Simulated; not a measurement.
Consider the substitution at a C–O bond: `CC(C)[O][Ge][F]` + `[OH][SnH2][F]` → `CC(C)[O][SnH2][F]` + `[OH][Ge][F]`.

Gas-phase electronic energies from the program, PBE0-D4/def2-TZVP geometries. CBS: MP2 limit from def2 TZ/QZ plus the TZ coupled-cluster correction, frozen cores. Functionals use def2-TZVPP. Elements past krypton have def2 core potentials. For Ge, Sn outer-core shells are correlated without core-valence functions, which leaves a few kJ/mol of doubt a bond. Scalar relativity is left out up to krypton. Each species was taken in one conformer, which may not be the lowest.

```
             level  ΔE (kJ/mol)
         r2SCAN-D4         -1.8
            B2PLYP         -2.0
               PBE         -2.7
            r2SCAN         -1.9
    MP2/def2-TZVPP         -2.7
SCS-MP2/def2-TZVPP         -2.7
   CCSD/def2-TZVPP         -3.2
     HF/def2-QZVPP         -3.6
```

Question: What does CCSD(T)/CBS give? (Estimate.)

Answer: The calculation gave: -4.2 kJ/mol. The listed levels differ from it by 2.4, 2.2, 1.5, 2.3, 1.5, 1.5, 1.0, 0.6 kJ/mol.

Largest T1 diagnostic among the species: 0.015.

CCSD(T)/CBS has its own doubt, a few kJ/mol and more with outer-core shells, so smaller differences from it don't rank the levels.

Wall-clock times of runs on species here (4 to 15 atoms): PBE0-D4/def2-TZVPP single point (4 runs), 0.65 to 9.5 s each on 2 threads, plus one NVIDIA H100 GPU for 2 of the runs; PBE0-D4/def2-TZVP vibrational analysis (2 runs), 16 to 45 s each on 2 threads. The processor was AMD EPYC 7R13 (where recorded). Some hosts and some GPUs were shared with other jobs. The program was a development build.
